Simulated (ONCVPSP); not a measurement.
## Scattering properties, ONCV potential for Sr (Z = 38)

ONCVPSP 4.0.1 input, shortened (lines: element, Z, core and valence counts, functional; n l f; lmax; l rc ep ncon nbas qcut; lloc lpopt rc5 dvloc0; l nproj debl; icmod fcfact rcfact), LDA (Perdew-Wang 92), fully relativistic:

```
  Sr 38.00    6    4  -001012      upf
    1    0    2.00
    2    0    2.00
    2    1    6.00
    3    0    2.00
    3    1    6.00
    3    2   10.00
    4    0    2.00
    4    1    6.00
    4    2    1.00
    5    0    1.00
    2
    0    2.10    0.00    4    8    7.20
    1    2.10    0.00    4    8    5.40
    2    3.80    0.00    3    8    4.80
    4    1    1.80   -1.00
    0    2    1.70
    1    2    3.10
    2    2    1.60
    3    2.25    1.20
```

Open shells are filled in proportion to 2j + 1.

The phase is arctan(r·R′/R) of the radial function R(r), unwrapped; energies in Ha, scanned from -3 to 5 Ha. A pole is an energy at which the radial function vanishes at the test radius. The pseudo phase is shifted by a multiple of π to meet the all-electron one at the reference energy, and phase errors are pseudo minus all-electron; the curves can meet again beyond the range given. Levels narrower than the energy grid can be missing from the lists of poles.

**Question.** For each channel, where are the poles, and over which energies does the pseudopotential scatter like the atom?

**Answer.**

| channel | radius (bohr) | reference energy (Ha) | poles, all-electron | poles, pseudo | unbroken range about the reference energy with phases within 0.05 rad | phase error 1 Ha above the reference energy (rad) |
| --- | --- | --- | --- | --- | --- | --- |
| s | 2.13 | -0.13 | -1.14, 4.27 | -1.14, 4.31 | the whole range | +0.001 |
| p3/2 | 2.13 | -0.79 | -0.25 | -0.25 | the whole range | -0.000 |
| p1/2 | 2.13 | -0.83 | -0.33, 4.98 | -0.33, 4.95 | the whole range | +0.000 |
| d5/2 | 3.85 | -0.04 | 0.12, 1.40, 3.53 | 0.12, 1.40, 4.30 | below 0.4 | +0.011 |
| d3/2 | 3.85 | -0.04 | 0.12, 1.39, 3.52 | 0.12, 1.39, 4.35 | below 0.4 | +0.012 |

Phases in the d3/2 channel:

```csv
E (Ha),all-electron,pseudo
-2.98,1.451,1.451
-2.76,1.446,1.446
-2.54,1.440,1.440
-2.32,1.433,1.433
-2.10,1.425,1.425
-1.88,1.415,1.415
-1.66,1.403,1.403
-1.44,1.388,1.388
-1.22,1.369,1.369
-1.00,1.342,1.342
-0.78,1.301,1.302
-0.56,1.230,1.231
-0.34,1.055,1.059
-0.12,-0.085,-0.079
0.10,-1.536,-1.531
0.32,-1.908,-1.880
0.54,-3.098,-2.871
0.76,-4.327,-4.282
0.98,-4.557,-4.546
1.20,-4.655,-4.652
1.42,-4.721,-4.721
1.64,-4.785,-4.785
1.86,-4.874,-4.868
2.08,-5.100,-5.035
2.30,-6.626,-5.753
2.52,-7.548,-7.281
2.74,-7.704,-7.592
2.96,-7.769,-7.694
3.18,-7.809,-7.745
3.40,-7.839,-7.778
3.62,-7.866,-7.802
3.84,-7.894,-7.821
4.06,-7.928,-7.836
4.28,-7.979,-7.850
4.50,-8.088,-7.862
4.72,-8.578,-7.875
4.94,-10.473,-7.887
```

Time and hardware: the ONCVPSP run behind this took 4.7 s on one thread (processor not recorded).
